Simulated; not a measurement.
Reaction (formal exchange of groups at the Al–O bond): `C[CH2][Al]([OH])[Cl]` + SiH₄ → `C[CH2][Al]([SiH3])[Cl]` + H₂O

Computed with an electronic-structure code on PBE0-D4/def2-TZVP structures; ΔE is electronic, products minus reactants. CCSD(T)/CBS adds triple-zeta CCSD(T) − MP2 to the extrapolated MP2 energy (def2 sets, frozen cores). This one scheme is used for every species. Functionals use def2-TZVPP. Each species was taken in one conformer, which may not be the lowest.

| level | ΔE (kcal/mol) |
| --- | --- |
| r2SCAN | 33.1 |
| PBE0 | 29.5 |

What does CCSD(T)/CBS give? (Estimate.)

Computed: +32.2 kcal/mol. The listed levels differ from it by 0.9, -2.7 kcal/mol.

Largest T1 diagnostic among the species: 0.011.

From PBE to PBE0 (25 % exact exchange), in def2-TZVPP and without D4, ΔE moves by +0.8 kcal/mol. In def2-TZVPP, CCSD(T) changes the Hartree–Fock value by −4.3 kcal/mol (the triples alone add −0.6 kcal/mol) and MP2 changes it by −2.2 kcal/mol. The D4 term adds −1.0 kcal/mol with B3LYP and −0.6 kcal/mol with PBE0; it sums over pairs of atoms, weighted by their polarisabilities, and B3LYP, whose exchange is more repulsive, gets the larger term.

B3LYP here is the variant with VWN-RPA as its local correlation; programs differ in this.

CCSD(T)/CBS has its own doubt, a few kJ/mol and more with outer-core shells, so smaller differences from it don't rank the levels.

Wall-clock times of runs on species here (3 to 13 atoms): PBE0-D4/def2-TZVPP single point (4 runs), 0.2 to 3.7 s each; PBE0-D4/def2-TZVP vibrational analysis (3 runs), 0.8 s to 2.5 min each; PBE0-D4/def2-TZVP relaxation (4 runs), 0.8 to 63 s each; CCSD(T)/def2-TZVPP single point (4 runs), 0.3 s to 3.4 min each. They ran on 2 to 4 threads of Arm Neoverse V2 (where recorded). Some hosts were shared with other jobs. The program was a development build.
